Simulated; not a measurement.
Results of a calculation; reference values are marked as such.
Coulomb parameter of the 6d shell of neutral meitnerium in the model configuration [Rn] 5f14 6d5 7s2 7p2, as a second difference U = [E(n + 0.5) + E(n - 0.5) - 2 E(n)] / (0.5)^2 with all orbitals relaxed. "Bare": the charge of the atom changes with n. "Screened": the 7p shell takes up the change at fixed total charge, which measures U(6d,6d) + U(7p,7p) - 2 U(6d,7p). Code: a radial shooting solver on a logarithmic mesh with Libxc functionals. Model: scalar-relativistic Kohn-Sham, LDA (Slater exchange, Perdew-Wang correlation), spin-unpolarised, spherical densities, finite nucleus; Fermi nuclear charge, rms radius 6.02 fm (estimated from 0.836 A^(1/3) + 0.57 fm).

| case | configuration | E - E(n) (eV) |
|---|---|---|
| start | [Rn] 5f14 6d5 7s2 7p2 | 0.000 |
| bare +0.5 | [Rn] 5f14 6d5.5 7s2 7p2 | -4.941 |
| bare -0.5 | [Rn] 5f14 6d4.5 7s2 7p2 | 7.099 |
| screened +0.5 | [Rn] 5f14 6d5.5 7s2 7p1.5 | -4.085 |
| screened -0.5 | [Rn] 5f14 6d4.5 7s2 7p2.5 | 4.559 |

U(bare) = 8.630 eV, U(screened by 7p) = 1.897 eV, against the Slater integral F0(6d,6d) = 13.456 eV with frozen orbitals. The step up makes a negative ion, whose loosely bound charge lowers the bare value.

Cost: 5 timed runs behind this took 0.25 to 0.26 s of wall time each (median 0.26 s), on one thread (processor not recorded).
